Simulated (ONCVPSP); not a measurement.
**Scattering properties, ONCV potential for praseodymium**

| Item | Value |
| --- | --- |
| Element | praseodymium |
| Generator | ONCVPSP 4.0.1 |
| Type | optimised norm-conserving Vanderbilt (ONCV) |
| Functional | PW91 |
| Relativity | scalar-relativistic |
| Frozen core | [Kr] 4d10 |
| Valence charge | 13 |
| Reference configuration | 4f3 5s2 5p6 6s1 (charge +1) |
| Partial waves | 5s+6s: rc 2.10 bohr, ncon 3, nbas 7, qcut 4.7 1/bohr, 3 projectors, debl 3.7 Ha; 5p: rc 2.45 bohr, ncon 3, nbas 6, qcut 7.7 1/bohr, 2 projectors, debl 1.8 Ha; d scattering state at 0.41 Ha: rc 2.35 bohr, ncon 5, nbas 10, qcut 4.6 1/bohr, 3 projectors, debl 2.1 Ha; 4f: rc 1.70 bohr, ncon 5, nbas 10, qcut 8.3 1/bohr, 2 projectors, debl 1.5 Ha |
| Local potential | polynomial inside 1.45 bohr (lpopt 5, dvloc0 1 Ha) |
| Core correction | Teter function, fcfact 2.5, rcfact 1.7 |

In the d channel the program set the typed energies aside and used 0.050, 2.150, 4.250 Ha.

The phase is arctan(r·R′/R) of the radial function R(r), unwrapped; energies in Ha, scanned from -3 to 5 Ha. A pole is an energy at which the radial function vanishes at the test radius. The pseudo phase is shifted by a multiple of π to meet the all-electron one at the reference energy, and phase errors are pseudo minus all-electron; the curves can meet again beyond the range given. Levels narrower than the energy grid can be missing from the lists of poles.

```
channel  radius (bohr)  reference energy (Ha)  poles, all-electron  poles, pseudo  unbroken range about the reference energy with phases within 0.05 rad  phase error 1 Ha above the reference energy (rad)
      s           2.13                  -0.30          -1.14, 4.96    -1.14, 4.94                                                        the whole range                                             -0.000
      p           2.49                  -1.01          -0.65, 3.56    -0.65, 3.49                                                              below 4.7                                             -0.000
      d           2.39                   0.05                 0.79           0.79                                                        the whole range                                             -0.000
      f           1.72                  -0.26                 0.11           0.11                                                        the whole range                                             +0.000
```

Phases in the d channel:

```
E (Ha)  all-electron  pseudo
 -2.98         1.339   1.339
 -2.76         1.325   1.325
 -2.54         1.308   1.308
 -2.32         1.288   1.288
 -2.10         1.263   1.262
 -1.88         1.230   1.230
 -1.66         1.187   1.187
 -1.44         1.125   1.125
 -1.22         1.031   1.030
 -1.00         0.870   0.870
 -0.78         0.558   0.557
 -0.56        -0.054  -0.054
 -0.34        -0.739  -0.739
 -0.12        -1.121  -1.121
  0.10        -1.315  -1.315
  0.32        -1.428  -1.428
  0.54        -1.505  -1.505
  0.76        -1.564  -1.564
  0.98        -1.614  -1.614
  1.20        -1.662  -1.662
  1.42        -1.712  -1.712
  1.64        -1.772  -1.772
  1.86        -1.851  -1.851
  2.08        -1.973  -1.973
  2.30        -2.196  -2.196
  2.52        -2.686  -2.686
  2.74        -3.508  -3.508
  2.96        -4.046  -4.046
  3.18        -4.288  -4.288
  3.40        -4.413  -4.413
  3.62        -4.489  -4.489
  3.84        -4.540  -4.540
  4.06        -4.578  -4.578
  4.28        -4.607  -4.607
  4.50        -4.631  -4.631
  4.72        -4.651  -4.651
  4.94        -4.669  -4.669
```

Run time: the ONCVPSP run behind this took 7 s of wall time on one thread (processor not recorded).
